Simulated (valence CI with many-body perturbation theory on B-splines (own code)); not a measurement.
Values are calculated unless marked as measured or tabulated.
Hyperfine factors and g values of Lv102+

Level of theory: valence CI with perturbative core correlation (CI+MBPT): four valence electrons over a frozen Dirac-Fock core [Ne], a basis of 11 s, 11 p, 10 d, 8 f, 5 g, 2 h functions for each j, with the one-electron correlation potential Σ1, the two-electron term Σ2, the three-electron term Σ3, Breit, model QED; selected CI, second order for the rest, scaled by the run's own slope (own B-spline code, finite nucleus).

No measured spectrum was set against this ion. As an estimate, large intervals hold to a few tenths of a per cent, small ones and those within an open d or f shell to about a per cent. Among the levels kept, up to 1100 cm⁻¹ of a level comes from second order outside the variational space, and about a tenth of that is noise between levels of different J, which matters for small intervals. The start configuration was taken from a lighter ion of the sequence.

A/g_I is the dipole constant over the nuclear g factor μ/I (μ in nuclear magnetons, uniformly magnetised nucleus), B/Q the quadrupole constant per barn. Both hold the static response of the core; the bare values leave it out. Large factors of s and p1/2 electrons are usually good to 5 to 10 %; those of open d and f shells near neutrality can be off by tens of per cent, and small factors of p3/2, d and f electrons come from cancelling terms and can be off by a factor of two or in sign, in half-filled shells by more. B is blank for J = 1/2, where it vanishes, and for nearly pure S terms. Energies count from the lowest level. Levels with J = 0 are left out.

Levels are named by their leading jj configuration (3d3/2^4 stands for four electrons in 3d with j = 3/2), which in mixed levels can hold well under half, so a name can repeat and another be missing. Letters in brackets count levels of one name in rising energy.

| Level | E (eV) | g | A/g_I (MHz) | A/g_I bare | B/Q (MHz/b) | B/Q bare |
| --- | --- | --- | --- | --- | --- | --- |
| (3s^2 3p1/2 3p3/2) J=1 | 3670.4 | 1.469 | -9180000 | -9050000 | 1290000 | 1280000 |
| (3s^2 3p1/2 3p3/2) J=2 | 3683.1 | 1.126 | 1.13e+07 | 1.12e+07 | 2520000 | 2500000 |
| (3s 3p1/2^2 3p3/2) J=2 | 4002.9 | 1.454 | 2.29e+07 | 2.25e+07 | 2500000 | 2470000 |
| (3s 3p1/2^2 3p3/2) J=1 | 4043.0 | 1.046 | -1.83e+07 | -1.80e+07 | 1110000 | 1100000 |
| (3s^2 3p1/2 3d3/2) J=2 | 4059.6 | 0.734 | 1.11e+07 | 1.10e+07 | 547000 | 555000 |
| (3s^2 3p1/2 3d3/2) J=1 | 4156.9 | 0.881 | -1.25e+07 | -1.23e+07 | 498000 | 498000 |
| (3s 3p1/2^2 3d3/2) J=1 | 4402.7 | 0.459 | -2.17e+07 | -2.12e+07 | 240000 | 244000 |
| (3s 3p1/2^2 3d3/2) J=2 | 4417.6 | 1.067 | 2.28e+07 | 2.24e+07 | 477000 | 485000 |
| (3s^2 3p1/2 3d5/2) J=2 | 4736.3 | 1.259 | -6680000 | -6570000 | 355000 | 354000 |
| (3s^2 3p1/2 3d5/2) J=3 | 4741.8 | 1.073 | 7190000 | 7100000 | 407000 | 406000 |
| (3s 3p1/2^2 3d5/2) J=3 | 5070.1 | 1.300 | 1.51e+07 | 1.49e+07 | 397000 | 396000 |
| (3s 3p1/2^2 3d5/2) J=2 | 5098.9 | 1.028 | -1.47e+07 | -1.44e+07 | 325000 | 324000 |
| (3s^2 3p3/2^2) J=2 | 7375.0 | 1.295 | 1110000 | 1090000 | 58800 | 58200 |
| (3s 3p1/2 3p3/2^2) J=2 [a] | 7652.3 | 1.494 | 1.07e+07 | 1.06e+07 | 158000 | 157000 |
| (3s 3p1/2 3p3/2^2) J=3 | 7687.2 | 1.283 | 2.19e+07 | 2.16e+07 | 99200 | 98600 |
| (3s 3p1/2 3p3/2^2) J=2 [b] | 7726.1 | 1.091 | 3690000 | 3650000 | -26000 | -25400 |
| (3s 3p1/2 3p3/2^2) J=1 [a] | 7731.6 | 1.229 | 1.21e+07 | 1.19e+07 | -1610000 | -1590000 |
| (3s 3p1/2 3p3/2^2) J=1 [b] | 7755.7 | 1.293 | 2.12e+07 | 2.08e+07 | 1530000 | 1520000 |
| (3s^2 3p3/2 3d3/2) J=3 | 7804.2 | 1.041 | 1540000 | 1540000 | 2970000 | 2950000 |
| (3s^2 3p3/2 3d3/2) J=1 | 7824.3 | 1.099 | 2000000 | 1990000 | -1320000 | -1310000 |
| (3s^2 3p3/2 3d3/2) J=2 | 7824.6 | 1.029 | -609000 | -572000 | -81900 | -81100 |
| (3s 3p1/2 3p3/2 3d3/2) J=2 [a] | 8021.2 | 1.072 | 4070000 | 4020000 | -141000 | -140000 |
| (3s 3p1/2 3p3/2 3d3/2) J=1 [a] | 8034.3 | 1.057 | 6660000 | 6570000 | -1160000 | -1160000 |
| (3s 3p1/2 3p3/2 3d3/2) J=3 [a] | 8044.3 | 1.079 | 1.33e+07 | 1.31e+07 | 1180000 | 1170000 |
| (3p1/2^2 3p3/2^2) J=2 | 8071.9 | 1.230 | 1.05e+07 | 1.04e+07 | -133000 | -135000 |
| (3s 3p1/2 3p3/2 3d3/2) J=4 | 8075.1 | 1.099 | 1.71e+07 | 1.68e+07 | 2910000 | 2890000 |
| (3s 3p1/2 3p3/2 3d3/2) J=2 [b] | 8099.5 | 0.890 | 1.30e+07 | 1.28e+07 | -1030000 | -1010000 |
| (3s 3p1/2 3p3/2 3d3/2) J=3 [b] | 8116.4 | 1.002 | 7900000 | 7800000 | 1590000 | 1590000 |
| (3s 3p1/2 3p3/2 3d3/2) J=1 [b] | 8127.8 | 0.861 | 3.29e+07 | 3.24e+07 | 594000 | 593000 |
| (3s 3p1/2 3p3/2 3d3/2) J=3 [c] | 8131.1 | 1.124 | 8300000 | 8180000 | 2600000 | 2580000 |
| (3s 3p1/2 3p3/2 3d3/2) J=1 [c] | 8133.7 | 1.474 | 3.50e+07 | 3.44e+07 | 845000 | 838000 |
| (3s 3p1/2 3p3/2 3d3/2) J=2 [c] | 8142.2 | 1.233 | 5270000 | 5200000 | 1470000 | 1450000 |
| (3s 3p1/2 3p3/2 3d3/2) J=2 [d] | 8182.3 | 0.985 | -4560000 | -4460000 | 387000 | 390000 |
| (3s 3p1/2 3p3/2 3d3/2) J=1 [d] | 8189.3 | 0.997 | -6230000 | -6100000 | -985000 | -980000 |

The run behind this took 2.2 min (wall time) on one thread of Arm Neoverse V1. The host was shared, so the time is rough.
